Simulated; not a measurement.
Sg2+, configuration [Hg] 5f14 6p5.75 6d3 7s1 7p0.25 (fractional occupations, a model configuration).

Method: Dirac Kohn-Sham, LDA (Slater exchange, Perdew-Wang correlation), spin-unpolarised, spherical densities, finite nucleus; open shells fill j = l - 1/2 first; Fermi nuclear charge, rms radius 5.97 fm (estimated from 0.836 A^(1/3) + 0.57 fm); computed with a radial shooting solver on a logarithmic mesh with Libxc functionals.

Energy parts (eV):
part                       energy
total                 -1108180.23
kinetic                1494029.68
electron-nucleus      -2986599.05
Hartree                 400948.64
exchange-correlation    -16559.50

Orbitals (lengths in bohr, moments of r in powers of bohr):
| orbital | occ. | eigenvalue (eV) | <r^2> | <r> | <r^4> | small-component weight |
|---|---|---|---|---|---|---|
| 1s1/2 | 2 | -165018.4 | 0.0001707 | 0.01089 | 8.846e-08 | 1.79e-01 |
| 2s1/2 | 2 | -32668.90 | 0.002449 | 0.04473 | 0.00001103 | 4.35e-02 |
| 2p1/2 | 2 | -31747.57 | 0.001614 | 0.03524 | 5.931e-06 | 4.40e-02 |
| 2p3/2 | 4 | -23785.37 | 0.002764 | 0.04758 | 0.00001510 | 3.45e-02 |
| 3s1/2 | 2 | -8621.198 | 0.01603 | 0.1177 | 0.0003939 | 1.52e-02 |
| 3p1/2 | 2 | -8178.687 | 0.01411 | 0.1093 | 0.0003222 | 1.53e-02 |
| 3p3/2 | 4 | -6278.227 | 0.02009 | 0.1313 | 0.0006326 | 1.24e-02 |
| 3d3/2 | 4 | -5580.805 | 0.01479 | 0.1122 | 0.0003854 | 1.24e-02 |
| 3d5/2 | 6 | -5234.040 | 0.01634 | 0.1184 | 0.0004607 | 1.17e-02 |
| 4s1/2 | 2 | -2389.957 | 0.07247 | 0.2530 | 0.007515 | 5.83e-03 |
| 4p1/2 | 2 | -2178.089 | 0.07078 | 0.2489 | 0.007336 | 5.74e-03 |
| 4p3/2 | 4 | -1648.688 | 0.09558 | 0.2900 | 0.01322 | 4.66e-03 |
| 4d3/2 | 4 | -1315.672 | 0.09172 | 0.2822 | 0.01281 | 4.44e-03 |
| 4d5/2 | 6 | -1225.410 | 0.09900 | 0.2935 | 0.01486 | 4.20e-03 |
| 4f5/2 | 6 | -786.5449 | 0.08681 | 0.2738 | 0.01286 | 3.85e-03 |
| 4f7/2 | 8 | -760.6358 | 0.09007 | 0.2792 | 0.01378 | 3.76e-03 |
| 5s1/2 | 2 | -593.8446 | 0.2871 | 0.5063 | 0.1148 | 2.13e-03 |
| 5p1/2 | 2 | -502.3533 | 0.3013 | 0.5175 | 0.1285 | 2.02e-03 |
| 5p3/2 | 4 | -357.1619 | 0.4068 | 0.6018 | 0.2346 | 1.59e-03 |
| 5d3/2 | 4 | -223.4409 | 0.4749 | 0.6468 | 0.3350 | 1.35e-03 |
| 5d5/2 | 6 | -202.3555 | 0.5158 | 0.6741 | 0.3960 | 1.26e-03 |
| 6s1/2 | 2 | -108.8871 | 1.308 | 1.083 | 2.435 | 5.56e-04 |
| 6p1/2 | 2 | -79.1356 | 1.558 | 1.179 | 3.556 | 4.67e-04 |
| 6p3/2 | 3.75 | -53.6939 | 2.301 | 1.431 | 7.857 | 3.16e-04 |
| 5f5/2 | 6 | -50.2030 | 0.8592 | 0.8515 | 1.359 | 8.03e-04 |
| 5f7/2 | 8 | -46.4840 | 0.9098 | 0.8753 | 1.541 | 7.66e-04 |
| 7s1/2 | 1 | -22.3344 | 7.825 | 2.650 | 88.15 | 9.26e-05 |
| 6d3/2 | 3 | -21.9246 | 4.508 | 1.980 | 33.55 | 1.58e-04 |
| 6d5/2 | 0 | -20.1476 | 5.075 | 2.102 | 42.46 | 1.39e-04 |
| 7p1/2 | 0.25 | -16.0895 | 10.74 | 3.102 | 168.5 | 6.71e-05 |
| 7p3/2 | 0 | -12.9153 | 14.99 | 3.667 | 323.0 | 5.05e-05 |

The highest occupied level is 7p1/2 at -16.090 eV. The configuration is held as typed, so some empty levels lie below it. The electron density at the nucleus is 2.043e+07 e/bohr^3. Summed over all electrons, <r^2> = 61.82 bohr^2, which gives a Langevin (diamagnetic) susceptibility term of -49 x 10^-6 cm^3/mol. The density falls to 0.001 e/bohr^3 at r = 4.13 bohr.

Run time: the run behind this took 0.2 s of wall time on one thread (processor not recorded).
